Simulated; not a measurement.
All-electron atom: Dy XXXIII in [Ar] 3d9.75 4s2 4p4 4f0.25 (fractional occupations, a model configuration).

Method: scalar-relativistic Kohn-Sham, BP86, spin-polarised, spherical densities, point nucleus; open shells are filled with parallel spins first (spin-orbit coupling, left out, can overturn this in heavy ions); computed with a radial shooting solver on a logarithmic mesh with Libxc functionals.

Energy parts (Ry):
total: -23182.6435
kinetic: 25103.1692
electron-nucleus: -53404.9165
Hartree: 5553.8105
exchange-correlation: -434.7067

Orbitals (lengths in bohr, moments of r in powers of bohr; <r^-3> diverges for s and p1/2; r(max) is where P^2 peaks):
1s up: occ. 1; eigenvalue (Ry) -4037.479; <r^2> 0.0006092; r(max) 0.01337; <1/r> 74.59
1s down: occ. 1; eigenvalue (Ry) -4037.364; <r^2> 0.0006092; r(max) 0.01337; <1/r> 74.59
2s up: occ. 1; eigenvalue (Ry) -748.9712; <r^2> 0.009493; r(max) 0.07598; <1/r> 17.35
2s down: occ. 1; eigenvalue (Ry) -748.8471; <r^2> 0.009492; r(max) 0.07598; <1/r> 17.35
2p up: occ. 3; eigenvalue (Ry) -675.1070; <r^2> 0.007682; <r^-3> 12840; r(max) 0.06164; <1/r> 16.11
2p down: occ. 3; eigenvalue (Ry) -674.9603; <r^2> 0.007681; <r^-3> 12840; r(max) 0.06164; <1/r> 16.11
3s up: occ. 1; eigenvalue (Ry) -234.0856; <r^2> 0.06117; r(max) 0.2139; <1/r> 6.472
3s down: occ. 1; eigenvalue (Ry) -233.8891; <r^2> 0.06113; r(max) 0.2139; <1/r> 6.472
3p up: occ. 3; eigenvalue (Ry) -211.3753; <r^2> 0.06099; <r^-3> 2822; r(max) 0.2098; <1/r> 6.076
3p down: occ. 3; eigenvalue (Ry) -211.1643; <r^2> 0.06094; <r^-3> 2822; r(max) 0.2098; <1/r> 6.077
3d up: occ. 5; eigenvalue (Ry) -182.8919; <r^2> 0.05029; <r^-3> 380.4; r(max) 0.1707; <1/r> 5.770
3d down: occ. 4.75; eigenvalue (Ry) -182.6783; <r^2> 0.05024; <r^-3> 380.5; r(max) 0.1707; <1/r> 5.771
4s up: occ. 1; eigenvalue (Ry) -105.9354; <r^2> 0.2523; r(max) 0.4641; <1/r> 3.070
4s down: occ. 1; eigenvalue (Ry) -105.3434; <r^2> 0.2526; r(max) 0.4638; <1/r> 3.070
4p up: occ. 3; eigenvalue (Ry) -97.49045; <r^2> 0.2668; <r^-3> 866.4; r(max) 0.4756; <1/r> 2.901
4p down: occ. 1; eigenvalue (Ry) -96.90488; <r^2> 0.2673; <r^-3> 865.9; r(max) 0.4754; <1/r> 2.899
4f up: occ. 0.25; eigenvalue (Ry) -75.39608; <r^2> 0.2382; <r^-3> 25.78; r(max) 0.4017; <1/r> 2.497
4f down: occ. 0; eigenvalue (Ry) -74.90586; <r^2> 0.2380; <r^-3> 25.95; r(max) 0.3996; <1/r> 2.501

The highest occupied level is 4f up at -1025.8 eV. Summed over all electrons, <r^2> = 2.676 bohr^2, which gives a Langevin (diamagnetic) susceptibility term of -2.12 x 10^-6 cm^3/mol. The density falls to 0.001 e/bohr^3 at r = 1.19 bohr.

Cost: the run behind this needed 0.26 s of wall time on one thread (processor not recorded).
